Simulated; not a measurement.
CH3F3Si⁺, that is SiMeF3 with one electron fewer. Charge 1, multiplicity 2. Geometry PBE-D4/def2-SVP; atoms count from 1.

Cartesian coordinates in Å:
```
Si 0.3404 0.2536 0.8989
C -0.3813 -0.2840 -1.0067
H -1.2412 0.4169 -1.0499
H -0.5892 -1.3542 -0.7972
H 0.5276 -0.0331 -1.5929
F 1.5822 -0.7207 1.0503
F -0.9156 -0.0667 1.8120
F 0.6772 1.7882 0.6854
```

Q: Estimate the Mulliken populations from the PBE0/def2-TZVP orbitals of the program.

A: 
| atom | charge (e) | spin (α − β) |
| --- | --- | --- |
| Si1 | 1.00 | 0.23 |
| C2 | -0.27 | 0.63 |
| H3 | 0.25 | 0.00 |
| H4 | 0.25 | 0.00 |
| H5 | 0.25 | 0.00 |
| F6 | -0.16 | 0.05 |
| F7 | -0.16 | 0.05 |
| F8 | -0.16 | 0.05 |
Mulliken values depend strongly on the basis.

Q: Where does the spin sit?

A: Summed by element: Si 0.23, C 0.63, H -0.01, F 0.15, of 1 unpaired in all. Largest on single atoms: C2 0.63, Si1 0.23, F6 0.05.

Q: And the Mayer bond orders between heavy atoms (over 0.3)?

A: Si1–C2 0.61 (2.11 Å); Si1–F6 1.29 (1.59 Å); Si1–F7 1.29 (1.59 Å); Si1–F8 1.29 (1.59 Å).
